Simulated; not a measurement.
Mulliken charges of C2H6SZn (`C[S][Zn][CH3]`) from B3LYP/def2-TZVPP (PBE0-D4/def2-TZVP geometry).

```
atom   x (Å)   y (Å)   z (Å)  charge (e)
  C1  -0.661   1.984  -1.135      -0.273
  S2   0.818   1.780  -0.086      -0.269
 Zn3   0.662  -0.297   0.534       0.326
  C4   0.549  -2.145   1.103      -0.445
  H5  -0.637   1.325  -2.002       0.117
  H6  -1.581   1.821  -0.574       0.117
  H7  -0.653   3.015  -1.487       0.118
  H8   1.406  -2.403   1.729       0.103
  H9  -0.361  -2.317   1.681       0.103
 H10   0.542  -2.815   0.240       0.103
```

Task: By hand: the dipole of these point charges (1 e Å = 4.8032 D).

Result: Σ q r = (-0.241, -0.215, -0.085) e Å, of length 0.334 e Å = 1.60 D.

Task: How does the dipole of the full density compare? (Estimate.)

Result: the program gave: (-0.235, -0.252, -0.068) e Å, 1.69 D; the point charges give 0.95 times that, at 6° from its direction.

Point charges leave out the atoms' own dipoles, such as those of lone pairs, and Mulliken's split depends on the basis, so the close match here is no proof of good charges.

B3LYP here is the variant with VWN-RPA as its local correlation; programs differ in this.

Wall times of runs on this molecule (10 atoms): PBE0-D4/def2-TZVPP single point, 3.6 s; PBE0-D4/def2-TZVP relaxation, 19 s; PBE0-D4/def2-TZVP vibrational analysis, 2.2 min. They ran on 4 threads of Arm Neoverse V2. The hosts were shared, so the times are rough. The program was a development build.
